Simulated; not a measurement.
The structure below was handed to an optimiser as a first guess. BH5Si2, drawn as [H]/B=[SiH]\[SiH3].

```xyz
8

Si     0.7997    -0.6537     0.0232
B      2.1052     0.5467     0.3454
Si    -1.3400    -0.0613    -0.0365
H      1.2521    -1.7997    -0.8101
H      2.6187     1.6126     0.5808
H     -2.0802    -0.7766     1.0132
H     -1.4349     1.3890     0.2559
H     -1.9205    -0.2570    -1.3717
```
Charge 0, spin multiplicity 1.

Calculation: PBE/def2-TZVP, restricted as run.

After 35 energy evaluations the energy has fallen by 31.3 kcal/mol and it rearranges. Against the intended bonding: Newly counted as bonds: B2–Si3 (3.52 → 2.16 Å), B2–H4 (2.75 → 1.31 Å). The end point (C1): minimum.

Final geometry:
Bond lengths (Å): Si1–B2 1.845, Si1–Si3 2.561, Si1–H4 1.728, B2–Si3 2.157, B2–H4 1.309, B2–H5 1.194, Si3–H6 1.503, Si3–H7 1.497, Si3–H8 1.495; angles (°): B2–Si1–Si3 55.8, B2–Si1–H4 42.8, Si3–Si1–H4 77.2, Si1–B2–Si3 79.2, Si1–B2–H4 63.8, Si1–B2–H5 171.0, Si3–B2–H4 102.5, Si3–B2–H5 109.7, H4–B2–H5 114.4, Si1–Si3–B2 45.0, Si1–Si3–H6 81.3, Si1–Si3–H7 127.9, Si1–Si3–H8 117.5, B2–Si3–H6 120.2, B2–Si3–H7 93.4, B2–Si3–H8 118.2, H6–Si3–H7 105.6, H6–Si3–H8 107.9, H7–Si3–H8 109.4, Si1–H4–B2 73.3.

Bonds are judged by distance (1.2 times the sum of covalent radii, 1.32 for bridging hydrogen, 1.5 where pieces are held stiffly; atoms across a flat four-ring of two O, N, S or halogen bridges, and doubly bridged s-block atoms, are not joined).
